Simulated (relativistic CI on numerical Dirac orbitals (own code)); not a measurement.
## Level scheme of Sg64+

Method of calculation: Dirac-Coulomb-Breit CI, KLI orbitals optimised for each configuration, a model potential for QED, unscaled Slater integrals (own radial code, finite nucleus).

Configuration list (outside the closed core [Ar] 3d10): 4s²4p⁶4d⁶, 4s²4p⁶4d⁵4f, 4s²4p⁵4d⁷, 4s²4p⁴4d⁸, 4s4p⁶4d⁷, 4s4p⁶4d⁶4f, 4p⁶4d⁸, 4s²4p⁶4d⁵5s, 4s4p⁵4d⁸, 4s²4p⁶4d⁵5d, 4s²4p⁴4d⁷5s, 4s²4p⁶4d⁴5s², 4s²4p⁶4d⁵6s, 4s4p⁶4d⁶5s, 4p⁶4d⁷5s, 4s4p⁶4d⁵5s². Levels of other configurations are missing.

The lowest level is 4s²4p⁶4d⁶ ³F4, with 43 % of that term; Hund's rules for 4s²4p⁶4d⁶ give ⁵D with J = 4, of which the calculation keeps J, while another term leads.

| No. | Configuration | Term | J | E (eV) | % | Next component (%) | Lifetime (s) | jj configuration (%) |
| --- | --- | --- | --- | --- | --- | --- | --- | --- |
| 1 | 4s²4p⁶4d⁶ | ³F | 4 | 0.000 | 43 | 23 ⁵D |  | 4d5/2^2 (100) |
| 2 | 4s²4p⁶4d⁶ | ³P | 2 | 5.038 | 35 | 23 ³D | 6.73e+01 | 4d5/2^2 (99) |
| 3 | 4s²4p⁶4d⁶ | ³P | 0 | 18.089 | 59 | 31 ¹S | 1.49e-01 | 4d5/2^2 (99) |
| 4 | 4s²4p⁶4d⁶ | ⁵D | 3 | 112.622 | 53 | 30 ³F | 5.43e-08 | 4d3/2^3 4d5/2^3 (99) |
| 5 | 4s²4p⁶4d⁶ | ⁵D | 4 | 113.070 | 47 | 23 ³H | 6.31e-08 | 4d3/2^3 4d5/2^3 (99) |
| 6 | 4s²4p⁶4d⁶ | ⁵D | 1 | 115.658 | 40 | 32 ³P | 4.67e-08 | 4d3/2^3 4d5/2^3 (99) |
| 7 | 4s²4p⁶4d⁶ | ³G | 5 | 118.925 | 63 | 37 ³H | 2.88e-07 | 4d3/2^3 4d5/2^3 (100) |
| 8 | 4s²4p⁶4d⁶ | ³H | 6 | 119.398 | 63 | 37 ¹I | 2.71e-04 | 4d3/2^3 4d5/2^3 (100) |
| 9 | 4s²4p⁶4d⁶ | ³F | 2 | 122.994 | 46 | 28 ³P | 1.01e-07 | 4d3/2^3 4d5/2^3 (99) |
| 10 | 4s²4p⁶4d⁶ | ³D | 3 | 124.389 | 35 | 23 ³G | 1.80e-07 | 4d3/2^3 4d5/2^3 (100) |
| 11 | 4s²4p⁶4d⁶ | ³P | 0 | 129.400 | 53 | 41 ¹S | 8.05e-06 | 4d3/2^3 4d5/2^3 (98) |
| 12 | 4s²4p⁶4d⁶ | ³P | 1 | 133.614 | 75 | 20 ³D | 1.28e-07 | 4d3/2^3 4d5/2^3 (100) |
| 13 | 4s²4p⁶4d⁶ | ¹G | 4 | 134.042 | 50 | 25 ³F | 5.09e-06 | 4d3/2^3 4d5/2^3 (99) |
| 14 | 4s²4p⁶4d⁶ | ³F | 3 | 134.659 | 58 | 37 ¹F | 2.94e-07 | 4d3/2^3 4d5/2^3 (100) |
| 15 | 4s²4p⁶4d⁶ | ¹D | 2 | 134.784 | 31 | 25 ³P | 9.13e-07 | 4d3/2^3 4d5/2^3 (99) |
| 16 | 4s²4p⁶4d⁶ | ⁵D | 2 | 228.551 | 66 | 20 ³P | 2.79e-08 | 4d3/2^2 4d5/2^4 (100) |
| 17 | 4s²4p⁶4d⁶ | ⁵D | 0 | 229.948 | 67 | 30 ¹S | 2.47e-08 | 4d3/2^2 4d5/2^4 (100) |
| 18 | 4s²4p⁶4d⁶ | ³H | 4 | 232.773 | 42 | 33 ³F | 3.66e-08 | 4d3/2^2 4d5/2^4 (100) |
| 19 | 4s²4p⁶4d⁶ | ⁵D | 3 | 234.242 | 38 | 19 ³G | 3.77e-08 | 4d3/2^2 4d5/2^4 (99) |
| 20 | 4s²4p⁶4d⁶ | ³H | 5 | 236.198 | 63 | 37 ³G | 6.02e-08 | 4d3/2^2 4d5/2^4 (100) |
| 21 | 4s²4p⁶4d⁶ | ¹I | 6 | 238.821 | 63 | 37 ³H | 1.08e-07 | 4d3/2^2 4d5/2^4 (100) |
| 22 | 4s²4p⁶4d⁶ | ³F | 3 | 240.450 | 44 | 34 ³G | 5.42e-08 | 4d3/2^2 4d5/2^4 (100) |
| 23 | 4s²4p⁶4d⁶ | ³D | 1 | 240.502 | 51 | 37 ³P | 4.41e-08 | 4d3/2^2 4d5/2^4 (99) |
| 24 | 4s²4p⁶4d⁶ | ¹G | 4 | 242.915 | 46 | 41 ³G | 7.80e-08 | 4d3/2^2 4d5/2^4 (100) |
| 25 | 4s²4p⁶4d⁶ | ³F | 2 | 243.495 | 35 | 31 ³P | 6.76e-08 | 4d3/2^2 4d5/2^4 (99) |
| 26 | 4s²4p⁶4d⁶ | ³F | 2 | 251.152 | 63 | 22 ³P | 4.38e-08 | 4d3/2^2 4d5/2^4 (100) |
| 27 | 4s²4p⁶4d⁶ | ³F | 4 | 255.031 | 62 | 34 ¹G | 7.31e-08 | 4d3/2^2 4d5/2^4 (100) |
| 28 | 4s²4p⁶4d⁶ | ¹D | 2 | 265.289 | 70 | 13 ³P | 8.77e-08 | 4d3/2^2 4d5/2^4 (99) |
| 29 | 4s²4p⁶4d⁶ | ¹S | 0 | 277.159 | 76 | 23 ³P | 7.10e-08 | 4d3/2^2 4d5/2^4 (99) |
| 30 | 4s²4p⁶4d⁵4f | ³H° | 4 | 339.098 | 22 | 20 ³G° | 7.04e-11 | 4d5/2 4f5/2 (99) |
| 31 | 4s²4p⁶4d⁵4f | ³G° | 3 | 341.481 | 21 | 20 ³F° | 6.96e-11 | 4d5/2 4f5/2 (98) |
| 32 | 4s²4p⁶4d⁵4f | ³F° | 2 | 344.132 | 25 | 18 ³D° | 3.97e-10 | 4d5/2 4f5/2 (98) |
| 33 | 4s²4p⁶4d⁵4f | ³H° | 5 | 347.909 | 19 | 18 ³I° | 1.78e-08 | 4d5/2 4f5/2 (97) |
| 34 | 4s²4p⁶4d⁶ | ³P | 1 | 349.108 | 56 | 44 ⁵D | 1.90e-08 | 4d3/2 4d5/2^5 (100) |
| 35 | 4s²4p⁶4d⁵4f | ³D° | 1 | 349.723 | 25 | 23 ⁵D° | 4.81e-11 | 4d5/2 4f5/2 (97) |
| 36 | 4s²4p⁶4d⁵4f | ³P° | 0 | 351.382 | 46 | 38 ⁵D° | 1.01e-08 | 4d5/2 4f5/2 (98) |
| 37 | 4s²4p⁶4d⁶ | ¹G | 4 | 357.931 | 32 | 25 ³F | 2.87e-08 | 4d3/2 4d5/2^5 (100) |
| 38 | 4s²4p⁶4d⁶ | ³P | 2 | 361.205 | 25 | 25 ¹D | 2.92e-08 | 4d3/2 4d5/2^5 (99) |
| 39 | 4s²4p⁶4d⁶ | ³F | 3 | 362.919 | 35 | 22 ¹F | 3.01e-08 | 4d3/2 4d5/2^5 (99) |
| 40 | 4s²4p⁶4d⁵4f | ³F° | 4 | 381.146 | 26 | 17 ³G° | 1.10e-11 | 4d5/2 4f7/2 (94) |
| 41 | 4s²4p⁶4d⁵4f | ³H° | 6 | 383.343 | 30 | 25 ⁵G° | 2.61e-09 | 4d5/2 4f7/2 (97) |
| 42 | 4s²4p⁶4d⁵4f | ³D° | 2 | 386.769 | 21 | 15 ³P° | 8.73e-12 | 4d5/2 4f7/2 (85) |
| 43 | 4s²4p⁶4d⁵4f | ³G° | 5 | 391.565 | 21 | 13 ³H° | 2.28e-12 | 4d5/2 4f7/2 (75) |
| 44 | 4s²4p⁶4d⁵4f | ³F° | 3 | 393.865 | 17 | 17 ³D° | 3.17e-12 | 4d5/2 4f7/2 (80) |
| 45 | 4s²4p⁶4d⁵4f | ³D° | 1 | 407.019 | 29 | 23 ³P° | 2.81e-12 | 4d5/2 4f7/2 (90) |

Energies count from the lowest computed level; ° marks odd parity; lifetimes are radiative, by E1, M1, E2, M2 decay to levels of this space only. Filled j subshells are mostly left out of the jj labels.

The mean weight of the leading LS term, summed over parents, in these 45 levels is 44 %, and that of the leading jj configuration (from the same eigenvectors) 98 %, so jj coupling describes them better and the LS labels are nominal.

At this charge energies of transitions that change n are usually good to better than 1 %, and those within a shell (Δn = 0) to a few per cent.

LS names give the leading component of a level, which can be under half, so a name can repeat, a term be missing and a line seem to break the LS rules.

The calculation behind this took 1.7 s of wall time on one thread (processor not recorded).
